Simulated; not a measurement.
Reaction (ligand exchange at a B–O bond): `CCOB(C)F` + `CC(=O)O` → `CB(F)OC(C)=O` + `CCO`

Program: an electronic-structure code. Geometries: PBE0-D4/def2-TZVP. ΔE: electronic, gas phase. CCSD(T)/CBS adds triple-zeta CCSD(T) − MP2 to the extrapolated MP2 energy (def2 sets, frozen cores). DFT in def2-TZVPP. B3LYP here is the variant with VWN-RPA as its local correlation; programs differ in this. Each species was taken in one conformer, which may not be the lowest.

`CCOB(C)F`:

Cartesian coordinates in Å:
```
C -0.576 -1.037 -1.808
C 0.633 -0.319 -1.256
O 0.604 -0.300 0.168
B 0.076 0.726 0.864
C 0.038 0.722 2.424
F -0.426 1.778 0.195
H -0.509 -1.105 -2.896
H -0.642 -2.048 -1.403
H -1.494 -0.501 -1.557
H 0.689 0.701 -1.645
H 1.551 -0.841 -1.534
H -0.992 0.819 2.780
H 0.579 1.587 2.820
H 0.470 -0.183 2.848
```

`CC(=O)O`:

Z-matrix (Å, degrees):
```
C
C 1 1.495
H 1 1.092 2 109.8
H 1 1.092 2 109.8 3 117.7
H 1 1.087 2 109.6 3 -121.2
O 2 1.200 1 126.0 3 121.1
O 2 1.346 1 111.6 3 -58.9
H 7 0.968 2 106.4 1 180.0
```

`CB(F)OC(C)=O`:

```xyz
13

C    -0.841   -1.026   -1.714
B    -1.095    0.297   -0.940
F    -2.091    1.103   -1.288
O    -0.395    0.765    0.154
C     0.802    0.282    0.585
C     1.049    0.661    2.009
O     1.550   -0.333   -0.114
H    -0.054   -0.856   -2.456
H    -1.738   -1.352   -2.242
H    -0.472   -1.828   -1.073
H     1.001    1.747    2.111
H     0.261    0.246    2.641
H     2.021    0.294    2.327
```

`CCO`:

```xyz
9

C     0.726    0.524    0.178
C    -0.639    0.003   -0.216
O    -0.635   -1.378   -0.513
H     0.695    1.603    0.351
H     1.457    0.320   -0.607
H     1.076    0.052    1.101
H    -0.983    0.496   -1.129
H    -1.373    0.232    0.570
H    -0.326   -1.851    0.264
```

(1) Is it downhill or uphill in electronic energy at CCSD(T)/CBS, and by how much? (An estimate is asked.)

(2) What do these levels give: PBE-D4, PBE0-D4, B3LYP-D4, ωB97X-V, PBE, r2SCAN, PBE0, HF/def2-TZVPP, HF/def2-QZVPP, MP2/def2-QZVPP, HF/CBS(def2), CCSD/CBS(def2)? (Estimate.)

Largest T1 diagnostic among the species: 0.015.

Answers

(1) The calculation gave: Uphill: ΔE = +0.42 eV.

(2) The calculation gave: PBE-D4 0.44, PBE0-D4 0.43, B3LYP-D4 0.43, ωB97X-V 0.42, PBE 0.45, r2SCAN 0.44, PBE0 0.44, HF/def2-TZVPP 0.40, HF/def2-QZVPP 0.39, MP2/def2-QZVPP 0.43, HF/CBS(def2) 0.39, CCSD/CBS(def2) 0.41 eV.

Wall-clock times of runs on species here (8 to 14 atoms): PBE-D4/def2-TZVPP single point (4 runs), 1.1 to 3.1 s each on 2 threads, plus one NVIDIA H100 GPU for 2 of the runs; B3LYP-D4/def2-TZVPP single point (4 runs), 1.5 to 2.9 s each on 2 threads, plus one NVIDIA H100 GPU for 2 of the runs; CCSD(T)/def2-TZVPP single point (4 runs), 4.8 to 30 s each on 2 threads, plus one NVIDIA H100 GPU for 2 of the runs; PBE0-D4/def2-TZVP vibrational analysis (2 runs), 43 to 63 s each on 2 threads. The processor was AMD EPYC 7R13 (where recorded). Some hosts and some GPUs were shared, so the times are rough. The program was a development build.
